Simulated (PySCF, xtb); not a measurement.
Ga2(mu-Cl)2(H)4 (Cl2Ga2H4), SMILES [Cl][GaH2].[Cl][GaH2] (of the two monomers; the molecule is their bridged dimer), neutral, multiplicity 1.

GFN2-xTB run with xtb at its own geometry gives an orbital gap of 7.27 eV and a dipole moment of 0.00 D.

Coordinates come from a B3LYP-D3(BJ)/def2-SVP optimisation. The isomer is the one that the SMILES or the coordinates give; other isomers of the formula were not compared.

Question: What does r2SCAN/def2-TZVP (PySCF) give? (Estimate from the structure and the level; the computed values follow.)

Answer: gap 6.06 eV (levels -7.53 and -1.47 eV), dipole 0.01 D.
